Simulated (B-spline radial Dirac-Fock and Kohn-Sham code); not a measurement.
**Binding energies of S⁵⁺**

System: sulfur as S⁵⁺ in the configuration [Ne] 3s1, inside a Watson sphere of charge -5 and radius 2 Å (a model of the Madelung potential; inside it an electron's potential energy is raised by 36.0 eV); nuclear rms radius 3.2611 fm (A = 32).

The computed values come from an atomic code on a B-spline grid: ΔSCF Dirac-Fock with Breit, self-energy and vacuum polarisation, finite nucleus, configuration average. Electron correlation is not included. Energies are counted from the vacuum level. Subshells whose hole state is unreliable or did not converge are left out.

All terms are in eV, carry their sign (relaxation lowers the binding energy) and add up to the binding energy; ⟨r⟩ is the mean radius of the orbital in the initial state.

```
subshell  −ε (Koopmans)  relaxation  Gaunt  retardation    QED  binding energy  ⟨r⟩ (bohr)
      L2          226.3       -3.89  -0.15         0.02   0.01           222.2       0.436
      L3          224.9       -3.85  -0.09         0.02   0.01           221.0       0.438
      M1          51.62       -0.03  -0.01         0.00  -0.01           51.57       1.426
```

Spin-orbit splittings: 2p 1.23 eV.
